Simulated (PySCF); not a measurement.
**Working out the ionisation energy of Po⁺**

Po⁺ [Xe] 4f14 5d10 6s2 6p3 (4S) → Po²⁺ [Xe] 4f14 5d10 6s2 6p2 (3P). Computed with PySCF 2.14 in aug-cc-pVDZ-PP with ECP60MDF (5s4p3d, 32 functions), with a scalar-relativistic core potential. Frozen: 5s2 5p6 5d10. Energies in hartree (1 hartree = 27.21139 eV):

| part | Po⁺ (lower) | Po²⁺ (upper) |
| --- | --- | --- |
| UHF | -236.454173 | -235.812152 |
| CCSD correlation | -0.047542 | -0.038612 |
| (T) | -0.000442 | -0.000281 |

What does Hartree-Fock give?

(-235.812152) − (-236.454173) = 0.642021 hartree = 17.470 eV.

What do CCSD and CCSD(T) give?

The CCSD correlation energies differ by 0.008930 hartree = 0.243 eV and the triples by 0.000161 hartree = 0.004 eV, so CCSD gives 17.713 eV and CCSD(T) 17.717 eV.

Reference: 19.3 ± 1.7 eV (semi-empirical (NIST evaluation); NIST Atomic Spectra Database, ionization energies), between the lowest levels; spin-orbit coupling is absent from the calculation.

A double-zeta basis recovers only part of the correlation energy.

What remains against the reference includes basis incompleteness, the frozen core and higher excitations.
